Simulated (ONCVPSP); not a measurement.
# Cutoff test, uranium (U), ONCV

- Element: U
- Generator: ONCVPSP 4.0.1
- Type: optimised norm-conserving Vanderbilt (ONCV)
- Functional: LDA (Perdew-Zunger)
- Relativity: scalar-relativistic
- Frozen core: [Xe] 4f14 5d10
- Valence charge: 14
- Reference configuration: 5f3 6s2 6p6 6d1.5 7s1.5
- Partial waves: 6s+7s: rc 2.60 bohr, ncon 3, nbas 7, qcut 5.7 1/bohr, 2 projectors; 6p: rc 2.70 bohr, ncon 4, nbas 7, qcut 5.8 1/bohr, 1 projector; 6d: rc 4.00 bohr, ncon 4, nbas 8, qcut 3.2 1/bohr, 1 projector; 5f: rc 1.40 bohr, ncon 3, nbas 8, qcut 8.5 1/bohr, 2 projectors, debl 2.3 Ha
- Local potential: polynomial inside 1.00 bohr (lpopt 5, dvloc0 4 Ha)
- Core correction: polynomial model core, fcfact 0.7

Q: For each optimised wave give the share of its norm inside rc, the residual kinetic energy above qcut (Ha) and the cutoffs (Ha) for errors of 10, 1, 0.1 and 0.01 mHa per electron.

A:

```json
{"wave": "6s", "norm inside rc": "0.980", "residual KE": "6.2e-08", "10 mHa": "6.9", "1 mHa": "9.6", "0.1 mHa": "11.6", "0.01 mHa": "13.2"}
{"wave": "7s", "norm inside rc": "0.118", "residual KE": "3.7e-08", "10 mHa": "5.2", "1 mHa": "8.8", "0.1 mHa": "11.1", "0.01 mHa": "12.9"}
{"wave": "6p", "norm inside rc": "0.914", "residual KE": "6.3e-08", "10 mHa": "3.6", "1 mHa": "8.4", "0.1 mHa": "11.1", "0.01 mHa": "13.0"}
{"wave": "6d", "norm inside rc": "0.736", "residual KE": "1.6e-05", "10 mHa": "2.8", "1 mHa": "3.7", "0.1 mHa": "4.6", "0.01 mHa": "6.2"}
{"wave": "5f", "norm inside rc": "0.542", "residual KE": "1.8e-03", "10 mHa": "31.3", "1 mHa": "46.2", "0.1 mHa": "152.8", "0.01 mHa": "not reached"}
{"wave": "f projector 2", "norm inside rc": "0.075", "residual KE": "2.0e-03", "10 mHa": "31.3", "1 mHa": "38.6", "0.1 mHa": "82.8", "0.01 mHa": "163.9"}
```

The occupied waves need 46 Ha and 153 Ha for 1 and 0.1 mHa. Note: ghosts flagged at negative energy: s at -288.6 eV, p at -142.9 eV, d at -31.5 eV; no localised positive-energy state flagged. A true bound ghost makes a file unfit for plane-wave use.

Time and hardware: the ONCVPSP run behind this took 7.4 s on one thread (processor not recorded).
